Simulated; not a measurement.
Species: the iridium ion Ir2+. Configuration: [Xe] 4f14 5d7. Method: Dirac Kohn-Sham, PBE, spin-unpolarised, spherical densities, point nucleus; open shells fill j = l - 1/2 first; computed with a radial shooting solver on a logarithmic mesh with Libxc functionals.

Spin-orbit splittings of the eigenvalues, e(l+1/2) - e(l-1/2), with zeta = 2 splitting/(2l+1) and mean radii in bohr:

| shell | occ. | splitting (eV) | zeta (eV) | <r> j=l-1/2 | <r> j=l+1/2 |
|---|---|---|---|---|---|
| 2p | 6 | 1628 | 1085 | 0.06017 | 0.06848 |
| 3p | 6 | 356.4 | 237.6 | 0.1801 | 0.1954 |
| 3d | 10 | 77.01 | 30.80 | 0.1705 | 0.1752 |
| 4p | 6 | 84.30 | 56.20 | 0.4267 | 0.4604 |
| 4d | 10 | 15.64 | 6.258 | 0.4719 | 0.4832 |
| 4f | 14 | 3.119 | 0.8911 | 0.5315 | 0.5392 |
| 5p | 6 | 13.55 | 9.030 | 1.066 | 1.164 |
| 5d | 7 | 1.310 | 0.5239 | 1.596 | 1.652 |

Time and hardware: the run behind this needed 0.14 s (wall time) on one thread (processor not recorded).
